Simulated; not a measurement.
Mn+, 24 electrons, occupied as [Ar] 3d5 4s1 (the NIST ground configuration). Method: Dirac Kohn-Sham, PBE, spin-unpolarised, spherical densities, point nucleus; open shells are shared between the two j in proportion to 2j + 1; computed with a radial shooting solver on a logarithmic mesh with Libxc functionals.

Normalised radial functions P(r) = r R(r) (large component), r in bohr:

r           3p3/2    4p3/2
0.004584   0.0035   0.0008
0.006065   0.0061   0.0014
0.007961   0.0102   0.0024
0.01053    0.0172   0.0041
0.01383    0.0284   0.0068
0.01829    0.0469   0.0112
0.02401    0.0750   0.0180
0.03152    0.1176   0.0281
0.0417     0.1811   0.0433
0.05474    0.2651   0.0634
0.07242    0.3722   0.0889
0.09506    0.4827   0.1150
0.1258     0.5705   0.1353
0.1651     0.5787   0.1357
0.2184     0.4441   0.1009
0.2867     0.1372   0.0243
0.3764    -0.3110  -0.0845
0.498     -0.7890  -0.1922
0.6536    -1.0881  -0.2374
0.8648    -1.0945  -0.1763
1.135     -0.8443  -0.0118
1.502     -0.4937   0.2176
1.971     -0.2200   0.4289
2.609     -0.0674   0.5609
3.424     -0.0138   0.5555
4.494     -0.0016   0.4271
5.946     -0.0001   0.2396
7.805     0.0000   0.0932
10.33     0.0000   0.0218

3p3/2: eigenvalue -62.399 eV, 1 radial node at r = 0.314 bohr, <r> = 0.908 bohr, 90 % of the charge inside 1.40 bohr. 4p3/2 (empty): eigenvalue -7.169 eV, 2 radial nodes at r = 0.306, 1.15 bohr, <r> = 3.55 bohr, 90 % of the charge inside 5.37 bohr.

Cost: the run behind this took 0.16 s of wall time on one thread (processor not recorded).
